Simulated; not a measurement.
C2H6Al, doublet, geometry from GFN2-xTB (such geometries of metal compounds can be far from the true shape) (the spin is typed, not shown lowest).

The program was given this input:
Input:
```yaml
crystal:
  periodic: [false, false, false]
  atoms:
    - {symbol: Al, position_ang: [0.35199768, -0.19927276, 0.39218526]}
    - {symbol: C, position_ang: [1.16273168, 0.29965867, -1.38755194]}
    - {symbol: H, position_ang: [2.22627517, 0.03493887, -1.43926309]}
    - {symbol: H, position_ang: [1.09774163, 1.37516455, -1.59155831]}
    - {symbol: H, position_ang: [0.67263692, -0.20609115, -2.22804560]}
    - {symbol: C, position_ang: [-1.59435430, -0.05530867, 0.90665097]}
    - {symbol: H, position_ang: [-2.23287698, -0.73254228, 0.32682456]}
    - {symbol: H, position_ang: [-1.99441749, 0.95437693, 0.75535734]}
    - {symbol: H, position_ang: [-1.75559339, -0.30140102, 1.96368260]}
basis:
  gaussian:
    orbitals: def2-TZVPD
hamiltonian:
  xc: cam_b3lyp
magnetization: {spin_polarized: true, initial_magnetization: 1}
```

**Question.** Give the number of basis functions at the level CAM-B3LYP/def2-TZVPD.

**Answer.** 171

**Question.** Estimate the total energy that CAM-B3LYP/def2-TZVPD returns for this input.

**Answer.** -322.2035 Eh

**Question.** Give the <S^2> at the level CAM-B3LYP/def2-TZVPD.

**Answer.** 0.752
